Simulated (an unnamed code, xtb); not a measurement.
Final energies of [ZnI2]+, multiplicity 2 in kcal/mol relative to the start "every atom displaced at random, sigma 0.10 A", each level at its own relaxed geometry (xtb for GFN2-xTB, else the unnamed code in def2-TZVP with def2 ECPs; the unnamed code runs unrestricted). Saddle points were followed down their imaginary modes. A star marks a level that ends at another structure (bonds, symmetry or shape) than PBE0. An optimiser finds the nearest stationary point, so a lower structure may exist.

GFN2-xTB has no spin polarisation.

The structure taken as zero, at PBE0/def2-TZVP with def2 ECPs:

```xyz
3

Zn    -0.0001     0.0000     0.0000
I     -0.1692     1.8068    -1.6332
I      0.1693    -1.8068     1.6331
```
Charge +1, spin multiplicity 2.

Some of these ends are very flat (a mode under 20 cm⁻¹), so their symmetry is not resolved and earns no star.

```
start                                                                            ends at PBE0 as  GFN2-xTB    PBE  PBE0
--------------------------------------------  --------------------------------------------------  --------  -----  ----
every atom displaced at random, sigma 0.10 A                                    same bonds (D∞h)       0.0    0.0   0.0
positions of Zn1 and I3 exchanged             lost Zn–I; formed I–I (bonds: 1 I–I, 1 I–Zn) (C∞v)      8.1*  26.4*  33.3
```

* positions of Zn1 and I3 exchanged, GFN2-xTB: lost Zn–I; formed I–I (bonds: 1 I–I, 1 I–Zn) (Cs); against PBE0: I–Zn 3.08 against 2.53 Å; I–I 2.65 against 3.02 Å; sorted bond angles differing by up to 70°, perhaps another electronic state.
* positions of Zn1 and I3 exchanged, PBE: lost Zn–I; formed I–I (bonds: 1 I–I, 1 I–Zn) (Cs); against PBE0: I–I 2.68 against 3.02 Å; I–Zn 2.82 against 2.53 Å; sorted bond angles differing by up to 61°, perhaps another electronic state.

Spin–orbit coupling is left out, which matters for heavy atoms. The multiplicity was held at 2; other spin states were not compared, and one may lie lower.
positions of Zn1 and I3 exchanged at PBE0: This linear structure has bending modes that are not degenerate, as happens for one component of a Π or Δ state; one real determinant describes such a state only in part.
